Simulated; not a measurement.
Geometry optimisation, DFT PBEsol, scalar-relativistic, plane waves, PAW.

input.yaml

```yaml
accuracy: low
crystal:
  lattice:
    - [6.810566, 0.0, 0.0]
    - [0.0, 6.810566, 0.0]
    - [0.0, 0.0, 6.810566]
  atoms:
    - { symbol: O, position: [0.4202238, 0.1532085, 0.9414556] }
    - { symbol: H, position: [0.33118, 0.063238, 1.0062756] }
    - { symbol: H, position: [0.4083819, 0.1200426, 0.8036699] }
    - { symbol: O, position: [0.1781921, 0.7348863, 1.0227156] }
    - { symbol: H, position: [0.0455417, 0.6946442, 1.0544892] }
    - { symbol: H, position: [0.177822, 0.745732, 0.8809152] }
    - { symbol: O, position: [0.4983024, 0.4727638, 0.7779869] }
    - { symbol: H, position: [0.4501267, 0.5487753, 0.6678666] }
    - { symbol: H, position: [0.518281, 0.3427476, 0.7239337] }
    - { symbol: O, position: [0.7695514, 0.1514875, 0.6725461] }
    - { symbol: H, position: [0.7134972, 0.1501189, 0.5418512] }
    - { symbol: H, position: [0.7446659, 0.0205014, 0.7220282] }
    - { symbol: O, position: [0.9649104, 0.6582334, 0.4410702] }
    - { symbol: H, position: [0.8367621, 0.5998953, 0.4610648] }
    - { symbol: H, position: [0.9891148, 0.7301583, 0.5613452] }
    - { symbol: O, position: [0.3966203, 0.1921497, 0.2848908] }
    - { symbol: H, position: [0.5147196, 0.1202271, 0.3181299] }
    - { symbol: H, position: [0.359581, 0.2556276, 0.4066437] }
    - { symbol: O, position: [0.9739052, 0.1168215, 0.3526982] }
    - { symbol: C, position: [0.9514289, 0.1539441, 0.1592119] }
    - { symbol: O, position: [0.8827985, 0.0404439, 0.0404732] }
    - { symbol: H, position: [0.9242498, -0.0166382, 0.3736229] }
    - { symbol: H, position: [1.0048087, 0.3022559, 0.1266419] }
basis:
  ecutwfc: 420.0
kpoints:
  mp_grid: { grid: [1, 1, 1] }
hamiltonian:
  xc: pbesol
scf:
  occupations: { method: fermi_dirac, width: 0.05 }
  lower_state_search: "off"
relax:
  f_tol: 0.3
  max_steps: 15
  adjacent_minimum: "off"
```

Run as:

```bash
$ dft run input.yaml --threads 1 --pin off --max-ram 3072MiB --backend cpu --events-out ev --progress --plain --runs-dir out
```

**Question.** Where does it end, and by what steps?

**Answer.** The run ended unconverged. Limits of this set-up: coarse k mesh, low accuracy level. After 14 steps the energy has fallen by 4.107 eV; H17 moved furthest, 1.46 Å.

```json
{"step": "0", "energy less start (eV)": "0.0000", "largest force component (eV/Å)": "0.941", "accepted": "yes"}
{"step": "1", "energy less start (eV)": "-0.7039", "largest force component (eV/Å)": "1.697", "accepted": "yes"}
{"step": "2", "energy less start (eV)": "-1.1660", "largest force component (eV/Å)": "2.189", "accepted": "yes"}
{"step": "3", "energy less start (eV)": "-1.6277", "largest force component (eV/Å)": "1.370", "accepted": "yes"}
{"step": "4", "energy less start (eV)": "-1.9296", "largest force component (eV/Å)": "1.235", "accepted": "yes"}
{"step": "5", "energy less start (eV)": "-2.2115", "largest force component (eV/Å)": "1.106", "accepted": "yes"}
{"step": "6", "energy less start (eV)": "-2.5011", "largest force component (eV/Å)": "1.815", "accepted": "yes"}
{"step": "7", "energy less start (eV)": "-2.8114", "largest force component (eV/Å)": "1.496", "accepted": "yes"}
{"step": "8", "energy less start (eV)": "-3.0606", "largest force component (eV/Å)": "1.285", "accepted": "yes"}
{"step": "9", "energy less start (eV)": "-3.2761", "largest force component (eV/Å)": "0.967", "accepted": "yes"}
{"step": "10", "energy less start (eV)": "-3.5606", "largest force component (eV/Å)": "0.718", "accepted": "yes"}
{"step": "11", "energy less start (eV)": "-3.7839", "largest force component (eV/Å)": "0.525", "accepted": "yes"}
{"step": "12", "energy less start (eV)": "-3.9167", "largest force component (eV/Å)": "0.454", "accepted": "yes"}
{"step": "13", "energy less start (eV)": "-4.0279", "largest force component (eV/Å)": "0.425", "accepted": "yes"}
{"step": "14", "energy less start (eV)": "-4.1070", "largest force component (eV/Å)": "0.738", "accepted": "yes"}
```

```xyz
23
Lattice="6.8106 0.0000 0.0000 0.0000 6.8106 0.0000 0.0000 0.0000 6.8106" Properties=species:S:1:pos:R:3
O 2.820 0.970 6.740
H 2.465 0.037 6.714
H 3.550 1.020 6.078
O 1.677 5.353 6.894
H 0.722 5.591 6.872
H 1.827 4.653 6.235
O 3.843 3.542 3.999
H 3.318 3.031 3.300
H 4.250 2.822 4.547
O 5.037 1.310 5.075
H 5.370 0.934 4.230
H 5.603 0.909 5.791
O 5.843 4.585 2.839
H 5.006 4.190 3.334
H 6.632 4.151 3.205
O 2.424 2.062 2.294
H 2.664 1.706 1.367
H 2.230 1.262 2.812
O 6.052 0.209 2.628
C 6.093 0.718 1.425
O 6.197 0.071 0.368
H 5.986 -0.892 2.673
H 6.111 1.831 1.443
```

The run took 52 s on 1 thread of Intel(R) Xeon(R) Processor @ 2.50GHz (Skylake/Cascade Lake), on a shared host, peak memory 0.39 GiB.
